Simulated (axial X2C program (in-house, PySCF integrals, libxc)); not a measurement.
# TsCl⁻: properties at the nuclei

Computed with an in-house all-electron X2C program for linear molecules (integrals from PySCF): two-component X2C with atomic mean-field Coulomb and Gaunt terms, Gaussian nuclei, basis Ts dyall-acv3z, Cl dyall-av3z with contracted cores.

R = 3.080 Å (near the PBE0 minimum at charge -1 of the determinant lowest at the starting distance; the state shown can have its own minimum elsewhere).

Determinant lowest in the PBE0 search, Ω = 1/2 (⟨Sz⟩ = 0.26, ⟨Lz⟩ = 0.24 at PBE0), spin on the atoms Ts 0.20, Cl 0.05:

```csv
level,Eeff magnitude (GV/cm),Ws magnitude Ts (kHz),A∥/gI Ts (MHz),qzz Ts (a.u.),A∥/gI Cl (MHz),qzz Cl (a.u.)
PBE0,126,729,2810,22.32,210,0.90
HF,107,617,2720,26.81,158,0.40
BHandHLYP,103,600,3020,22.32,200,0.68
PBE,121,701,3140,20.33,225,1.09
TPSSh,141,815,2800,22.14,223,1.00
```

Determinant 0.64 eV from it at PBE0 and this distance, Ω = 3/2 (⟨Sz⟩ = 0.53, ⟨Lz⟩ = 0.97 at PBE0), spin on the atoms Ts 0.51, Cl 0.02:

| level | Eeff magnitude (GV/cm) | Ws magnitude Ts (kHz) | A∥/gI Ts (MHz) | qzz Ts (a.u.) | A∥/gI Cl (MHz) | qzz Cl (a.u.) |
| --- | --- | --- | --- | --- | --- | --- |
| PBE0 | 27.5 | 49.8 | -464 | -17.57 | 20.4 | -0.12 |
| HF | 66.5 | 125 | -3330 | -19.40 | 1.67 | -0.13 |
| BHandHLYP | 20.8 | 37.7 | -1360 | -19.19 | 15.4 | -0.14 |
| PBE | 23.9 | 42.9 | 454 | -16.10 | 37.6 | -0.22 |
| TPSSh | 27.8 | 49.8 | -8.58 | -16.52 | 27.1 | -0.15 |

Eeff is the effective electric field on the electron electric dipole moment in this Ω state and Ws the scalar–pseudoscalar constant of the nucleus named (defined with the proton number Z and per Ω); A∥ (defined per Ω) follows by multiplying with gI = μI/(I μN); qzz is the electric field gradient, eQq0 = 234.96 MHz × Q/barn × qzz. The operators were transformed with the bare-nucleus X2C matrices; with these basis sets, hyperfine constants and field gradients can be off by tens of per cent, and where levels differ in sign neither size nor sign is settled.

**Question.** With gI(35Cl) = 0.5479 (g factors from the IAEA table of nuclear moments by Stone), turn the PBE0 values of the first state into constants in MHz.

**Answer.** A∥(35Cl) = 210 × 0.5479 = 115 MHz.

Each state is one determinant with collinear spin. Unrestricted Hartree–Fock can overshoot spin polarisation at the nuclei. For an anion, determinants above electron detachment, or with a positive highest level, are held by the basis set. Where Eeff spreads by more than a factor of two the levels disagree and none is to be relied on. The search compared states at one distance, so a state with another bond length can lie lower. Further determinants of the search, some of them spin-mixed, are not shown. Where a field gradient or hyperfine factor spreads by more than a factor of two over the levels, a constant derived from it is not to be relied on. PBE0 term energies can be off by some tenths of an eV.

Run times: of two timed runs behind this (inputs of 2 atoms), the shorter took 9.5 s of wall time and the longer 10 s, on one thread of Arm Neoverse V1. The hosts were shared with other jobs.
